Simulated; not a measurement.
Reaction (substitution at a C–O bond): `N[SiH2]CO` + `[SiH3]S` → `N[SiH2]CS[SiH3]` + H₂O

Gas-phase electronic energies from the program, PBE0-D4/def2-TZVP geometries. CBS: MP2 limit from def2 TZ/QZ plus the TZ coupled-cluster correction, frozen cores. This one scheme is used for every species. DFT in def2-TZVPP. B3LYP here is the variant with VWN-RPA as its local correlation; programs differ in this. Each species was taken in one conformer, which may not be the lowest.

(1) Is it downhill or uphill in electronic energy at CCSD(T)/CBS, and by how much? (Best estimate.)

(2) What do these levels give: PBE-D4, B2PLYP, PBE, PBE0, B3LYP, HF/def2-TZVPP, MP2/def2-TZVPP, CCSD/def2-TZVPP, CCSD(T)/def2-TZVPP, HF/def2-QZVPP, SCS-MP2/def2-QZVPP, MP2/CBS(def2)? (Estimate.)

Largest T1 diagnostic among the species: 0.011.

Results:

(1) Computed: Downhill: ΔE = -14.7 kcal/mol.

(2) The program gave: PBE-D4 -12.1, B2PLYP -11.6, PBE -10.3, PBE0 -11.3, B3LYP -9.4, HF/def2-TZVPP -9.9, MP2/def2-TZVPP -15.7, CCSD/def2-TZVPP -12.4, CCSD(T)/def2-TZVPP -13.0, HF/def2-QZVPP -10.1, SCS-MP2/def2-QZVPP -14.8, MP2/CBS(def2) -17.3 kcal/mol.

In def2-TZVPP, CCSD(T) changes the Hartree–Fock value by −3.1 kcal/mol (the triples alone add −0.6 kcal/mol) and MP2 changes it by −5.8 kcal/mol. From PBE to PBE0 (25 % exact exchange), in def2-TZVPP and without D4, ΔE moves by −1.0 kcal/mol.

Wall times of runs on species here (3 to 11 atoms): CCSD(T)/def2-QZVPP single point, 1.4 s; PBE0-D4/def2-TZVP vibrational analysis (3 runs), 0.8 s to 3.1 min each. They ran on 2 threads of Arm Neoverse V1 (where recorded). Some hosts were shared with other jobs. The program was a development build.
